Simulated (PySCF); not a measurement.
## Bonding in `C[C@@H]1[GeH2][CH2][C@H]1F`

C4H9FGe.
SMILES with atom numbers: `[CH3:1][C@@H:2]1[GeH2:3][CH2:4][C@H:5]1[F:6]` (hydrogens: H7, H8, H9 on C1; H10 on C2; H11, H12 on Ge3; H13, H14 on C4; H15 on C5)

Structure used (PBE0-D3(BJ)/def2-SVP), in Å, numbered top down from 1:
```
atom  x, y, z in Å
C1    -1.619    0.450   -0.652
C2    -0.550    0.519    0.425
Ge3    1.272    0.930   -0.275
C4     1.196   -1.045   -0.103
C5     0.006   -0.856    0.846
F6     0.499   -0.744    2.134
H7    -1.935    1.456   -0.964
H8    -1.269   -0.073   -1.557
H9    -2.515   -0.086   -0.293
H10   -0.907    1.074    1.306
H11    2.240    1.666    0.664
H12    1.353    1.521   -1.698
H13    0.889   -1.494   -1.059
H14    2.020   -1.632    0.324
H15   -0.739   -1.675    0.854
```

Bond orders from the PBE0/pcSseg-1 density (PySCF). One conformer (not necessarily the lowest) at the PBE0-D3(BJ)/def2-SVP geometry, without solvent, vibrations or thermal averaging. The calculation is non-relativistic, for germanium too.

**Question.** Where do the orders between heavy atoms depart from those drawn in the SMILES?

**Answer.** The largest departure is 0.148, at C5–F6 (drawn single, 0.852). Drawn single, order below 0.88: C5–F6 (0.852).

**Question.** Give the Mayer order of every bond, beside its length.

**Answer.** 
```
   bond  drawn as  length (Å)  Mayer order
  C1–C2    single       1.519        1.003
 C2–Ge3    single       1.995        0.897
 Ge3–C4    single       1.983        0.934
  C4–C5    single       1.534        0.965
  C5–F6    single       1.384        0.852
  C5–C2    single       1.542        0.929
  C1–H7    single       1.100        0.962
  C1–H8    single       1.103        0.961
  C1–H9    single       1.104        0.958
 C2–H10    single       1.100        0.948
Ge3–H11    single       1.537        0.946
Ge3–H12    single       1.542        0.937
 C4–H13    single       1.100        0.927
 C4–H14    single       1.098        0.948
 C5–H15    single       1.107        0.952
```

Bonds between the same two heavy elements. C–C: lowest C5–C2 (0.929, 1.542 Å), highest C1–C2 (1.003, 1.519 Å). C–Ge: lowest C2–Ge3 (0.897, 1.995 Å), highest Ge3–C4 (0.934, 1.983 Å).

**Question.** Sum the orders of all bonds at each heavy atom with more than one neighbour and set the sums beside the valence in the SMILES.

**Answer.** C1 3.884 (drawn 4), C2 3.777 (drawn 4), Ge3 3.714 (drawn 4), C4 3.774 (drawn 4), C5 3.698 (drawn 4). Orders between atoms that aren't bonded are not in these sums.

For a closed shell the Mayer order of atoms A and B is Σ (PS)μν (PS)νμ over the basis functions μ on A and ν on B, with P the density and S the overlap matrix.

Time and hardware: the PBE0/pcSseg-1 NMR shielding run behind this (15 atoms in its input) took 40 s of wall time on one thread of Arm Neoverse N1, with a peak memory of 0.97 GiB. The host was shared with other jobs.
